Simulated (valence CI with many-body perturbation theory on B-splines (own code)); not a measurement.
Md XXI: input, log and results

Computed by relativistic CI+MBPT: three valence electrons over a frozen Dirac-Fock core [Xe] 4f14 5d10, radial functions for each j: 7 s, 7 p, 7 d, 7 f, 4 g, 2 h, with the one-electron correlation potential Σ1 (screened to all orders), the two-electron term Σ2, the three-electron term Σ3, Breit, model QED; selected single and double excitations, second order for the rest, scaled by the run's own slope (own B-spline code, finite nucleus).

Command, and the settings that its task file holds:

```sh
python run_cv.py task.json out
```

```
atom Md  Z=101  mass_number=258  rms_radius_fm=5.8921
core [Xe] 4f14 5d10
valence 5f1 6s2
avg = 1
basis = M
beyond = 1
breit = 1
cap = 32000
capref = 2200
cscale = 1
de = 0.0
dress = 0
eps = 2e-08
extrap = 1
h = 0.27
hh = 1
l2 = 3
lcore = 6
maxit = 60
n2 = 5
natural = 1
nlev = 190
nno = [4, 4, 4, 5, 3, 2]
nroot = 40
nsp = [3, 3, 3, 2, 1, 0]
pt2 = 1
qed = 1
rpa = 1
s1 = 1
s2 = 1
s3 = 1
screen = 1
tol = 2e-05
whole = 1
```

Question: Roughly how long does this run take on one core of Intel(R) Xeon(R) Processor @ 2.30GHz, and how much memory?

Answer: 100 s on 1 thread of Intel(R) Xeon(R) Processor @ 2.30GHz (shared host), peak memory 0.76 GiB.

Log. The first blocks belong to the next ion, which gives the ionisation energy. Fields: 2J, parity (1 odd), roots, reference size, generating configurations, candidates as configurations/state functions, variational space P, stored matrix elements, Davidson steps; e2 is the range of second-order energies in hartree. The first line gives the box (bohr), its intervals, the orbitals and the steps of their self-consistent field. Window is the range of levels sought, series limit the energy at which the first omitted orbital would enter, core excitation an estimate of the first excitation out of the core, left out the lowest levels not solved, and shifts from estimates the range by which levels moved from their first estimate, all in cm⁻¹.

```
rmax 9.0 intervals 60 orbitals 61 references ['5f 6s2', '5f2 6s', '6s2 6p', '5f3', '5f 6s 6p'] scf 4 t 1.5
2J=0 par=0 roots 2 ref 15 generators 5 cand 207/207 P 211/211 nnz 0 it 0
2J=0 par=0 roots 2 ref 15 generators 8 cand 11/11 P 221/221 nnz 0 it 0
   second order: generators 14 cand 1/1 e2 -0.00000 -0.00000
reference levels 1484, estimated 466, window 977493 1/cm; series limit 1905015, core excitation 1196638
2J=5 par=1 roots 30 ref 119 generators 24 cand 5662/16401 P 2413/6400 nnz 6e+06 it 6
2J=5 par=1 roots 30 ref 119 generators 71 cand 6057/18173 P 4971/13397 nnz 2.1e+07 it 9
   second order: generators 116 cand 8857/26190 e2 -0.00003 -0.00000
2J=7 par=1 roots 31 ref 119 generators 24 cand 5772/17855 P 2249/6400 nnz 6.2e+06 it 8
2J=7 par=1 roots 31 ref 119 generators 67 cand 6115/19608 P 4950/14207 nnz 2.4e+07 it 8
   second order: generators 115 cand 8773/27827 e2 -0.00002 -0.00000
2J=1 par=1 roots 13 ref 58 generators 18 cand 3810/6218 P 3176/4887 nnz 3e+06 it 4
2J=1 par=1 roots 13 ref 58 generators 49 cand 3816/6198 P 3904/6090 nnz 4.2e+06 it 4
   second order: generators 83 cand 6067/9671 e2 -0.00001 -0.00000
2J=7 par=0 roots 12 ref 149 generators 18 cand 5313/15790 P 2384/6397 nnz 5.9e+06 it 4
2J=7 par=0 roots 12 ref 149 generators 39 cand 5934/19576 P 3901/11009 nnz 1.6e+07 it 5
   second order: generators 70 cand 7700/24987 e2 -0.00003 -0.00000
2J=9 par=0 roots 9 ref 127 generators 15 cand 5603/17004 P 2413/6400 nnz 6.1e+06 it 4
2J=9 par=0 roots 9 ref 127 generators 33 cand 5389/17622 P 3482/9690 nnz 1.3e+07 it 5
   second order: generators 59 cand 6982/22584 e2 -0.00002 -0.00000
2J=3 par=0 roots 13 ref 122 generators 24 cand 4877/11702 P 2919/6400 nnz 5.3e+06 it 5
2J=3 par=0 roots 13 ref 122 generators 51 cand 6042/14932 P 4150/9422 nnz 1.1e+07 it 5
   second order: generators 78 cand 7650/18759 e2 -0.00002 -0.00000
2J=5 par=0 roots 15 ref 151 generators 20 cand 4565/12446 P 2562/6399 nnz 5.5e+06 it 5
2J=5 par=0 roots 15 ref 151 generators 50 cand 7008/20650 P 4357/11473 nnz 1.6e+07 it 7
   second order: generators 84 cand 8237/24368 e2 -0.00003 -0.00000
2J=11 par=0 roots 5 ref 91 generators 6 cand 3437/9325 P 2092/5449 nnz 4.9e+06 it 4
2J=11 par=0 roots 5 ref 91 generators 22 cand 4738/14290 P 2658/7099 nnz 8e+06 it 4
   second order: generators 40 cand 5804/17671 e2 -0.00002 -0.00001
2J=1 par=0 roots 8 ref 69 generators 14 cand 2738/4422 P 3006/4591 nnz 2.6e+06 it 4
...
2J=13 par=1 roots 9 ref 47 generators 17 cand 2674/7507 P 2568/6329 nnz 6.2e+06 it 6
   second order: generators 46 cand 5706/16145 e2 -0.00001 -0.00000
2J=15 par=1 roots 6 ref 25 generators 8 cand 1578/4062 P 1617/3661 nnz 2.5e+06 it 3
2J=15 par=1 roots 6 ref 25 generators 9 cand 1094/2925 P 1965/4572 nnz 3.6e+06 it 4
   second order: generators 30 cand 3325/8484 e2 -0.00002 -0.00000
2J=17 par=1 roots 2 ref 8 generators 2 cand 815/1844 P 793/1712 nnz 0 it 4
2J=17 par=1 roots 2 ref 8 generators 3 cand 1326/3292 P 1032/2289 nnz 0 it 4
   second order: generators 10 cand 2133/4701 e2 -0.00001 -0.00000
left out: unestimated 1412914, estimated 1042327, shifts from estimates -10 to 22
operators 9.0
```

The Davidson iterations converged.

No measured spectrum was set against this ion. As an estimate, terms of the open shell hold to a few per cent of their energy, and close levels can change places; configurations with another count of f electrons can be misplaced by thousands of cm⁻¹. Excitations out of the core, of the other parity, are not computed and may begin above about 119 eV (a cautious bound); beyond it only levels of the ground parity were kept, without lifetimes.

```
Valence energy                            : -50.73106 hartree
Ionisation energy                         : 425.89 eV (NIST: 438 ± 22 eV (theoretical))
Reference configurations for the orbitals : 5f 6s2, 5f2 6s, 6s2 6p, 5f3, 5f 6s 6p
Radial orbitals                           : 61
Box radius                                : 8.974 bohr
Largest variational space                 : 14207
Lowest levels                             : (5f5/2 6s^2) J=5/2 0.0, (5f7/2 6s^2) J=7/2 29079, (6s^2 6p1/2) J=1/2 122860, (5f5/2^2 6s) J=7/2 132350, (5f5/2^2 6s) J=9/2 139350, (5f5/2^2 6s) J=3/2 143540, (5f5/2^2 6s) J=5/2 148980, (5f5/2 5f7/2 6s) J=11/2 [a] 161210, (5f5/2 5f7/2 6s) J=9/2 [a] 164980, (5f5/2 5f7/2 6s) J=7/2 [a] 165640, (5f5/2 5f7/2 6s) J=9/2 [b] 173140, (5f5/2 5f7/2 6s) J=5/2 [a] 175110, (5f5/2 5f7/2 6s) J=7/2 [b] 176200, (5f5/2^2 6s) J=1/2 177040 cm⁻¹
```

Levels are named by their leading jj configuration (3d3/2^4 stands for four electrons in 3d with j = 3/2), which in mixed levels can hold well under half, so a name can repeat and another be missing. Letters in brackets count levels of one name in rising energy.
